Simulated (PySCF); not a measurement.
Correlation energy of Es⁸¹⁺ (einsteinium, charge +81)

Starting occupation: [Ar]. Computed with PySCF 2.14 in an uncontracted even-tempered set (17 s from 12 bohr⁻², ratio 2.6; 15 p from 15 bohr⁻², ratio 2.6; 5 d from 16 bohr⁻², ratio 2.8; 3 f from 230 bohr⁻², ratio 2.8), with X2C-1e with screened-nucleus spin-orbit coupling, Gaussian nucleus. Frozen: [Ne]; 8 electrons correlated; the 60 highest virtual spinors left out.

MP2 pair energies summed by pair of shells (mhartree):

```tsv
pair	energy	share (%)
3p3/2-3p3/2	-212.65	46.0
3p1/2-3p3/2	-150.46	32.5
3p1/2-3p1/2	-37.26	8.1
3p3/2-3s1/2	-29.09	6.3
3p1/2-3s1/2	-17.86	3.9
3s1/2-3s1/2	-15.06	3.3
```

Total MP2 correlation energy: -462.37 mhartree.

The virtual space was cut to 54 spinors, which keep -445.50 of the -462.37 mhartree of MP2 correlation.

```
  level  correlation energy (mhartree)
   CCSD                        -475.96
    (T)                          -0.71
CCSD(T)                        -476.67
```

Diagnostics: T1 = 7.8e-05, largest double amplitude 0.025.

Cost of the coupled-cluster step: about 25 core-seconds, for 8 occupied and 54 virtual spinors.

Iterations:

```
Init t2, MP2 energy = -0.445502060597733
CCSD nocc = 8, nmo = 62
Init t2, MP2 energy = -0.445502060597733
Init E_corr(GCCSD) = -0.445502060597733
cycle = 1  E_corr(GCCSD) = -0.471829549078117  dE = -0.0263274885  norm(t1,t2) = 0.0076002
cycle = 2  E_corr(GCCSD) = -0.475155884278716  dE = -0.0033263352  norm(t1,t2) = 0.0017471
cycle = 3  E_corr(GCCSD) = -0.475994052548601  dE = -0.00083816827  norm(t1,t2) = 0.000525344
cycle = 4  E_corr(GCCSD) = -0.475953880394499  dE = 4.01721541e-05  norm(t1,t2) = 4.50257e-05
cycle = 5  E_corr(GCCSD) = -0.475955665623203  dE = -1.7852287e-06  norm(t1,t2) = 3.71164e-06
cycle = 6  E_corr(GCCSD) = -0.475955538260805  dE = 1.27362398e-07  norm(t1,t2) = 2.60306e-07
cycle = 7  E_corr(GCCSD) = -0.475955539829273  dE = -1.5684678e-09  norm(t1,t2) = 9.7583e-09
GCCSD converged
E(GCCSD) = -25449.76298493145  E_corr = -0.475955539829273
```

The coupled-cluster values are those of the cut space; adding the MP2 remainder, -16.87 mhartree, estimates the full space.

At this charge the one-electron X2C treatment keeps the bare 1/r₁₂, with no two-electron picture change or Breit term. The effect here is smaller than on the frozen 1s shell.
